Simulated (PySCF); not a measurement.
Unrelated species, one level of theory. Level of theory: PySCF, TDDFT CAM-B3LYP/def2-SVPD, vertical, gas phase, core orbitals frozen in the response. Geometries: GFN2-xTB; one conformer of each isolated species. Triplets are in the Tamm–Dancoff approximation. Ions are computed without counter-ions or solvent.

**Question.** Rank by computed LUMO energy, lowest first.
A. `CO/C=N/[SiH3]`
B. `N#Cc1nncnc1[SiH3]`
C. `N#CCC[C@@H](F)[SiH3]`
D. `CP(CC#N)C(F)(F)F`
E. `FC(F)(F)c1cc[s+]cc1`

**Answer.** E (-7.43 eV), B (-1.78 eV), D (0.56 eV), C (0.86 eV), A (1.17 eV).

```
              SMILES  LUMO (eV)  S1 (eV)  T1 (eV)  gap (eV)  HOMO (eV)      S1 mainly
 FC(F)(F)c1cc[s+]cc1      -7.43     4.88     3.48      7.96     -15.40      H→L (89%)
   N#Cc1nncnc1[SiH3]      -1.78     3.00     2.30      7.09      -8.87      H→L (66%)
    CP(CC#N)C(F)(F)F       0.56     6.72     5.30     10.08      -9.52      H→L (88%)
N#CCC[C@@H](F)[SiH3]       0.86     7.84     6.53     10.98     -10.12  H-1→L+5 (11%)
       CO/C=N/[SiH3]       1.17     5.50     5.00     10.03      -8.86    H→L+1 (96%)
```

H and L stand for HOMO and LUMO.

Cost: 5 timed runs behind this (TDDFT CAM-B3LYP/def2-SVPD; inputs of 12 to 15 atoms) needed 34 s to 1.7 min of wall time each (median 85 s), on one thread of Arm Neoverse N1 (where recorded). Some hosts were shared with other jobs.
